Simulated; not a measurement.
The same substitution along the group B, Al, In.

Gas-phase electronic energies from the program, PBE0-D4/def2-TZVP geometries. CBS: MP2 limit from def2 TZ/QZ plus the TZ coupled-cluster correction, frozen cores. This one scheme is used for every species. DFT in def2-TZVPP. B3LYP here is the variant with VWN-RPA as its local correlation; programs differ in this. Elements past krypton have def2 core potentials. For In outer-core shells are correlated without core-valence functions, which leaves a few kJ/mol of doubt a bond. One conformer a species, not always the lowest.

```json
{"reaction": "`CCBO` + `CCCS` → `CCCSCC` + `BO`", "B3LYP-D4 (kcal/mol)": "9.5", "ωB97M-V (kcal/mol)": "10.1", "PBE0-D4 (kcal/mol)": "10.1", "CCSD(T)/CBS(def2) (kcal/mol)": "9.3"}
{"reaction": "`C[CH2][AlH][OH]` + `CCCS` → `CCCSCC` + `[OH][AlH2]`", "B3LYP-D4 (kcal/mol)": "6.9", "ωB97M-V (kcal/mol)": "7.2", "PBE0-D4 (kcal/mol)": "7.0", "CCSD(T)/CBS(def2) (kcal/mol)": "6.6"}
{"reaction": "`C[CH2][InH][OH]` + `CCCS` → `CCCSCC` + `[OH][InH2]`", "B3LYP-D4 (kcal/mol)": "2.5", "ωB97M-V (kcal/mol)": "2.1", "PBE0-D4 (kcal/mol)": "2.0", "CCSD(T)/CBS(def2) (kcal/mol)": "3.8"}
```

Largest T1 diagnostic: 0.017, for `[OH][InH2]`.

Wall-clock times of runs on species here: PBE0-D4/def2-TZVP vibrational analysis (6 runs), 13 s to 4 min each. They ran on 2 to 4 threads of AMD EPYC 7R13 or Intel Xeon Platinum 8559C (where recorded). Some shared hosts; development build.
